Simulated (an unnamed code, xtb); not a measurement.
## C4H7N3O: which of two isomers lies lower

We compare a, `C[C@H](O)c1nc[nH]n1`, a singlet, with b, `COCc1ncn[nH]1`, a singlet. Both are isolated molecules in the gas phase, relaxed with B3LYP/def2-SVP, each in the lowest conformer that the search found.

a (Å):

| atom | x (Å) | y (Å) | z (Å) |
| --- | --- | --- | --- |
| C | -0.8672 | -0.9467 | -2.6074 |
| C | -0.9456 | 0.4579 | -1.9939 |
| C | -1.1354 | 0.3917 | -0.4981 |
| C | -0.5982 | 0.3149 | 1.5377 |
| N | -0.0585 | 0.4372 | 0.3416 |
| N | -1.9383 | 0.1950 | 1.4146 |
| N | -2.2988 | 0.2451 | 0.1151 |
| O | 0.2040 | 1.2201 | -2.2940 |
| H | -0.7002 | -0.8646 | -3.6921 |
| H | -0.0256 | -1.5065 | -2.1683 |
| H | -1.7959 | -1.5114 | -2.4290 |
| H | -1.8159 | 0.9824 | -2.4237 |
| H | 0.8266 | 1.0773 | -1.5632 |
| H | -0.0786 | 0.3102 | 2.4956 |
| H | -2.6424 | 0.0975 | 2.1381 |

b (Å):

```yaml
atoms:
  - { symbol: C, position_ang: [-3.2171, -1.8732, -1.2234] }
  - { symbol: C, position_ang: [-1.1442, -1.3541, -0.2261] }
  - { symbol: C, position_ang: [-0.3349, -0.1848, 0.2396] }
  - { symbol: C, position_ang: [1.1177, 1.1155, 1.0105] }
  - { symbol: N, position_ang: [0.8660, -0.2050, 0.7881] }
  - { symbol: N, position_ang: [0.1534, 1.9408, 0.6357] }
  - { symbol: N, position_ang: [-0.7692, 1.0908, 0.1441] }
  - { symbol: O, position_ang: [-2.3568, -0.8694, -0.7460] }
  - { symbol: H, position_ang: [-3.5046, -2.5833, -0.4228] }
  - { symbol: H, position_ang: [-4.1249, -1.3829, -1.6025] }
  - { symbol: H, position_ang: [-2.7556, -2.4526, -2.0476] }
  - { symbol: H, position_ang: [-0.5693, -1.9199, -0.9884] }
  - { symbol: H, position_ang: [-1.3119, -2.0482, 0.6235] }
  - { symbol: H, position_ang: [2.0398, 1.4805, 1.4625] }
  - { symbol: H, position_ang: [-1.6536, 1.4097, -0.2351] }
```

Quicker runs give these differences E(b) − E(a): GFN2-xTB +4.9 kcal/mol; HF/STO-3G −1.0 kcal/mol (at GFN2-xTB geometries); r2SCAN-D4/def2-SVP +10.9 kcal/mol (at GFN2-xTB geometries).

Estimate E(b) − E(a) at the level CCSD(T)/def2-SVP + ΔMP2/def2-TZVPP.

Calculated at CCSD(T)/def2-SVP + ΔMP2/def2-TZVPP: E(b) − E(a) = +12.5 kcal/mol, so structure a lies lower.

Level by level:

```csv
level,geometry,E(b) − E(a) (kcal/mol),departure from the last row (kcal/mol),"job, with rough time for the two"
GFN2-xTB,GFN2-xTB,+4.9,−7.6,optimisation
HF/STO-3G,GFN2-xTB,−1.0,−13.5,"single point, 0.42 s"
r2SCAN-D4/def2-SVP,GFN2-xTB,+10.9,−1.6,"single point, 3.7 s"
B3LYP/def2-SVP,B3LYP/def2-SVP,+8.9,−3.6,"optimisation, 47 s"
HF/def2-SVP,B3LYP/def2-SVP,+7.8,−4.7,part of the CCSD(T) run
MP2/def2-SVP,B3LYP/def2-SVP,+13.3,+0.8,part of the CCSD(T) run
CCSD(T)/def2-SVP,B3LYP/def2-SVP,+11.9,−0.6,single point
CCSD(T)/def2-SVP + ΔMP2/def2-TZVPP,B3LYP/def2-SVP,+12.5,,"single point, 1.9 min"
```

As drawn, b has 1 C–O, 1 C–H in place of 1 C–C, 1 O–H.

HF/STO-3G puts the two in the other order. The largest departure from CCSD(T)/def2-SVP + ΔMP2/def2-TZVPP is that of HF/STO-3G, 13.5 kcal/mol. The last row adds to CCSD(T) the change of the MP2 difference between the two basis sets, here +0.6 kcal/mol.

With thermal terms from frequencies at re-optimised GFN2-xTB minima (ideal gas, soft modes damped towards free rotors, one conformer each, 298.15 K, 1 atm): on the last row, ΔE + ΔZPE = +12.3, ΔH = +12.3, ΔG = +11.9 kcal/mol.

The correlated steps freeze 8 core orbitals. Mirror images aren't counted in ΔG. Codes used: unnamed code, xtb 6.7.1; the last row on 4 threads of Arm Neoverse V1 on a shared host.

Wall time of the runs with 15 atoms in the input: unnamed code (10 runs), 0.2 to 45 s each. They ran on 4 threads of Arm Neoverse V1. The machines were shared, and the unnamed code was a development build.
